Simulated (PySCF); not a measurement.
# How methods differ on the excitation energy of Rn

Rn [Rn] (1S) → Rn [Xe] 4f14 5d10 6s1 6p6 7s1 (3S), as a difference of total energies. All numbers are calculated (PySCF 2.14, scalar relativity by spin-free X2C-1e, in aug-cc-pwCVTZ-DK3). The calculations carry no spin-orbit coupling.

```csv
method,excitation energy (eV)
UHF,24.734
M06-2X,24.256
BP86,22.465
```

The upper state lies above the first ionisation limit, where it may autoionise and the basis confines it. A Rydberg-like electron needs more diffuse functions than a valence basis has.

The promoted electron is Rydberg-like, and one or two diffuse shells describe it only roughly, which tends to raise the upper state.
